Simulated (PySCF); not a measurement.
These 5 structures share the formula C7H14. Method: PBE0-D3(BJ)/def2-SVP geometry optimisation, gas phase in PySCF. One conformer each; no zero-point energy, no entropy. No frequencies were run at this level. Point groups hold within 0.08 Å.

Question: Rank from lowest to highest electronic energy at this level (kcal/mol).
A. `[CH3:1][C:2]([CH3:3])=[CH:4][CH:5]([CH3:6])[CH3:7]` with C2–C4–C5–C6 119° (2,4-dimethyl-2-pentene)
B. `[CH2:1]=[CH:2][C:3]([CH3:4])([CH3:5])[CH2:6][CH3:7]` with C1–C2–C3–C4 1°, C2–C3–C6–C7 -64°
C. `[CH3:1][CH:2]1[CH2:3][CH2:4][CH2:5][CH2:6][CH2:7]1` with C1–C2–C3–C4 179°, C2–C3–C4–C5 -55°, C3–C4–C5–C6 55°, C4–C5–C6–C7 -55°
D. `[CH3:1][CH2:2][C:3]([CH3:4])=[C:5]([CH3:6])[CH3:7]` with C1–C2–C3–C4 -79° (2,3-dimethyl-2-pentene)
E. `[CH2:1]=[CH:2][CH2:3][CH2:4][CH2:5][CH2:6][CH3:7]` with C1–C2–C3–C4 119°, C2–C3–C4–C5 179°, C3–C4–C5–C6 180°, C4–C5–C6–C7 180°

Answer: C (0.0), A (22.9), D (24.2), B (27.7), E (29.1).

As drawn, the highest has a C=C bond outside aromatic rings, which the lowest lacks. Neighbours under 2.5 kcal/mol apart (CC(C)=CC(C)C and CCC(C)=C(C)C; C=CC(C)(C)CC and C=CCCCCC) can change places with a better method, another conformer or zero-point energy.

```
      SMILES      E (Eh)  E rel (kcal/mol)  dipole (D)  point group        A, B, C (MHz)
   CC1CCCCC1  -274.67909               0.0        0.07           Cs     4226, 2194, 1595
CC(C)=CC(C)C  -274.64253              22.9        0.37           Cs     4217, 1350, 1332
CCC(C)=C(C)C  -274.64048              24.2        0.13           C1     3430, 1916, 1377
C=CC(C)(C)CC  -274.63497              27.7        0.32           C1     2766, 2293, 1797
    C=CCCCCC  -274.63271              29.1        0.44           C1  11847, 783.0, 774.1
```

Timing: 5 timed runs behind this (PBE0-D3(BJ)/def2-SVP geometry optimisation; inputs of 21 atoms) took 49 s to 2.7 min of wall time each (median 59 s), on one thread of various Arm Neoverse and Intel Xeon processors (where recorded). Some hosts were shared with other jobs, which can slow a run.
